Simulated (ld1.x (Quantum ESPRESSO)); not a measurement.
## Pseudopotential generation for bismuth (Bi): TM, PBE, scalar-relativistic.

ld1.x (Quantum ESPRESSO) 7.5 was run on this input:

```
&input
   title='Bi', zed=83., rel=1, dft='PBE', iswitch=3,
   config='[Xe] 4f14 5d10 6s1 6p4',
   nld=3, rlderiv=2.05, eminld=-4.0, emaxld=5.0, deld=0.02
 /
 &inputp
   pseudotype=2, tm=.true., lloc=0,
   nlcc=.false.,
   file_pseudopw='Bi.UPF', file_wfcaegen='ae.wfc', file_wfcncgen='nc.wfc', file_beta='beta', file_chi='chi'
 /
3
6P  2  1   4.00   0.00  1.90  1.90  0.0
5D  3  2  10.00   0.00  1.30  1.30  0.0
6S  1  0   1.00   0.00  1.55  1.55  0.0
 &test
   configts(1)='5d10 6s1 6p4'
 /
```

Command:

```bash
ld1.x < Bi.in > Bi.out
```

The program printed (shortened: banner, matrices, multipoles, cross overlaps and the repeated all-electron block are left out):

```
Program LD1 v.7.5
     --------------------------- All-electron run ----------------------------

     Bi
     scalar relativistic calculation

     atomic number is 83.00
     dft =PBE   lsd =0 sic =0 latt =0  beta=0.20 tr2=1.0E-14
     Exchange-correlation= PBE
                           (   1   4   3   4   0   0   0)
     mesh =1283 r(mesh) = 100.09897 a.u. xmin = -7.00 dx = 0.01250
     1 Ry =  13.60569312 eV, c = 137.03599908

     n l     nl                  e(Ry)          e(Ha)          e(eV)
     1 0     1S 1( 2.00)     -6665.6386     -3332.8193    -90690.6332
     2 0     2S 1( 2.00)     -1197.7173      -598.8587    -16295.7740
     2 1     2P 1( 6.00)     -1024.2915      -512.1458    -13936.1959
     3 0     3S 1( 2.00)      -289.2141      -144.6071     -3934.9587
     3 1     3P 1( 6.00)      -239.6820      -119.8410     -3261.0402
     4 0     4S 1( 2.00)       -66.4851       -33.2426      -904.5763
     4 1     4P 1( 6.00)       -50.2608       -25.1304      -683.8324
     3 2     3D 1(10.00)      -190.0134       -95.0067     -2585.2636
     5 0     5S 1( 2.00)       -11.7265        -5.8632      -159.5472
     5 1     5P 1( 6.00)        -7.1736        -3.5868       -97.6017
     4 2     4D 1(10.00)       -31.7388       -15.8694      -431.8280
     4 3     4F 1(14.00)       -11.3453        -5.6726      -154.3601
     5 2     5D 1(10.00)        -2.1095        -1.0548       -28.7013
     6 0     6S 1( 1.00)        -1.1393        -0.5696       -15.5004
     6 1     6P 1( 4.00)        -0.3853        -0.1927        -5.2426

     final scf error:  7.8E-15 reached in  26 iterations

     Etot =  -43060.810449 Ry,  -21530.405225 Ha, -585872.172598 eV

     Ekin =   48863.517653 Ry,   24431.758827 Ha,  664822.026098 eV
     Encl = -107649.825795 Ry,  -53824.912898 Ha,-1464650.494512 eV
     Eh   =   16514.443530 Ry,    8257.221765 Ha,  224690.450762 eV
     Exc  =    -788.945837 Ry,    -394.472918 Ha,  -10734.154946 eV

     normalization and overlap integrals

     s(1S/1S) =  1.000000  <r> =   0.0158  <r2> =    0.0003  r(max) =   0.0096
     s(2S/2S) =  1.000000  <r> =   0.0665  <r2> =    0.0052  r(max) =   0.0561
     s(2P/2P) =  1.000000  <r> =   0.0605  <r2> =    0.0045  r(max) =   0.0471
     s(3S/3S) =  1.000000  <r> =   0.1716  <r2> =    0.0337  r(max) =   0.1582
     s(3P/3P) =  1.000000  <r> =   0.1737  <r2> =    0.0350  r(max) =   0.1582
     s(4S/4S) =  1.000000  <r> =   0.3770  <r2> =    0.1603  r(max) =   0.3565
     s(4P/4P) =  1.000000  <r> =   0.4026  <r2> =    0.1841  r(max) =   0.3748
     s(3D/3D) =  1.000000  <r> =   0.1575  <r2> =    0.0290  r(max) =   0.1295
     s(5S/5S) =  1.000000  <r> =   0.8308  <r2> =    0.7728  r(max) =   0.7739
     s(5P/5P) =  1.000000  <r> =   0.9476  <r2> =    1.0117  r(max) =   0.8553
     s(4D/4D) =  1.000000  <r> =   0.4225  <r2> =    0.2059  r(max) =   0.3795
     s(4F/4F) =  1.000000  <r> =   0.4410  <r2> =    0.2321  r(max) =   0.3434
     s(5D/5D) =  1.000000  <r> =   1.2290  <r2> =    1.7473  r(max) =   1.0316
     s(6S/6S) =  1.000000  <r> =   2.1466  <r2> =    5.2115  r(max) =   1.8564
     s(6P/6P) =  1.000000  <r> =   2.9627  <r2> =   10.1359  r(max) =   2.4137

     ------------------------ End of All-electron run ------------------------

     --------------------- Generating NC pseudopotential ---------------------

      Generating local pot.: lloc=0, matching radius rcloc =   1.5500

      Wfc   6P  rcut= 1.880  Using Troullier-Martins method

      Wfc   5D  rcut= 1.292  Using Troullier-Martins method

     ------------------- End of pseudopotential generation -------------------

     Computing logarithmic derivative in   2.03894
     Computing logarithmic derivative in   2.03894
     Computing the partial wave expansion
       no projector for channel:   0
     R is outside the sphere for l=    1 j= 0.00
     R is outside the sphere for l=    2 j= 0.00

     ---------------------- Testing the pseudopotential ----------------------

     Bi
     scalar relativistic calculation

     atomic number is 83.00   valence charge is 15.00
     dft =PBE   lsd =0 sic =0 latt =0  beta=0.20 tr2=1.0E-14
     mesh =1283 r(mesh) = 100.09897 xmin = -7.00 dx = 0.01250

     n l     nl             e AE (Ry)        e PS (Ry)    De AE-PS (Ry)
     3 2     5D   1(10.00)       -2.10951       -2.10953        0.00003
     1 0     6S   1( 1.00)       -1.13925       -1.13925       -0.00000
     2 1     6P   1( 4.00)       -0.38533       -0.38532       -0.00001

     eps = 5.8E-15  iter = 31

     Etot =  -43060.810449 Ry,  -21530.405225 Ha, -585872.172598 eV
     Etotps =  -140.453760 Ry,     -70.226880 Ha,   -1910.970760 eV

     Ekin =      80.296089 Ry,      40.148045 Ha,    1092.483950 eV
     Encl =    -223.684257 Ry,    -111.842128 Ha,   -3043.379357 eV
     Ehrt =     121.430086 Ry,      60.715043 Ha,    1652.140490 eV
     Ecxc =     -15.863906 Ry,      -7.931953 Ha,    -215.839433 eV
     Epseu=    -102.631773 Ry,     -51.315887 Ha,   -1396.376410 eV

     ---------------------- End of pseudopotential test ----------------------
```

Generation and configuration tests took about 3.4 s on one core of a shared server CPU.
